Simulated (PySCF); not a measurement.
**Two-component Hartree-Fock for Th⁴⁵⁺ (thorium, charge +45)**

Start: [Kr] 4d9; 4d3/2 filled at m_j = -1/2, +1/2, +3/2; 4d5/2 filled at m_j = -5/2, -3/2, -1/2, +1/2, +3/2, +5/2. Calculated with PySCF 2.14 in an even-tempered Gaussian basis (16 s from 6 bohr⁻², ratio 2.8; 14 p from 7.8 bohr⁻², ratio 2.8; 9 d from 7.8 bohr⁻², ratio 2.8; 3 f from 34 bohr⁻², ratio 3): generalised Hartree-Fock with the X2C-1e Hamiltonian and a Gaussian nucleus; one run each with spin-orbit coupling (SO) screened by Boettger's factors, then bare. This is a chosen level, not necessarily the ground level.

```
spinor shell  electrons  ε, screened SO (eV)  ε, bare SO (eV)  weight of nominal j (bare SO)  rms radius, bare SO (bohr)
       1s1/2          2            -112316.5        -112312.8                          1.000                      0.0158
       2s1/2          2             -22670.3         -22669.2                          1.000                      0.0640
       2p1/2          2             -21895.9         -21971.3                          1.000                      0.0535
       2p3/2          4             -18462.8         -18443.2                          1.000                      0.0631
       3s1/2          2              -7271.6          -7271.3                          1.000                       0.162
       3p1/2          2              -6924.3          -6941.6                          1.000                       0.154
       3p3/2          4              -6114.1          -6109.5                          1.000                       0.172
       3d3/2          4              -5570.9          -5584.1                          1.000                       0.149
       3d5/2          6              -5406.7          -5398.7                          1.000                       0.154
       4s1/2          2              -3163.8          -3163.7                          1.000                       0.335
       4p1/2          2              -3001.9          -3007.4                          1.000                       0.333
       4p3/2          4              -2749.6          -2748.1                          1.000                       0.368
       4d3/2          3              -2510.5          -2514.6                          0.999                       0.350
       4d5/2          6              -2459.7          -2457.3                          1.000                       0.360
```

| quantity | screened SO | bare SO |
| --- | --- | --- |
| E (hartree) | -25177.15926 | -25181.04293 |
| M_J | 3/2 | 3/2 |
| ⟨J²⟩ | 3.750 | 3.750 |
| ⟨L²⟩ | 6.209 | 6.222 |
| ⟨S²⟩ | 0.958 | 0.971 |

Each row is a mean over spinors that exchange with the open shell spreads, by up to 16.483 eV (4p1/2).

Breit and QED terms are absent; they matter most for the inner s and p1/2 levels.

Densities and radii are taken from the X2C orbitals without a picture-change correction, which distorts them close to the nucleus.
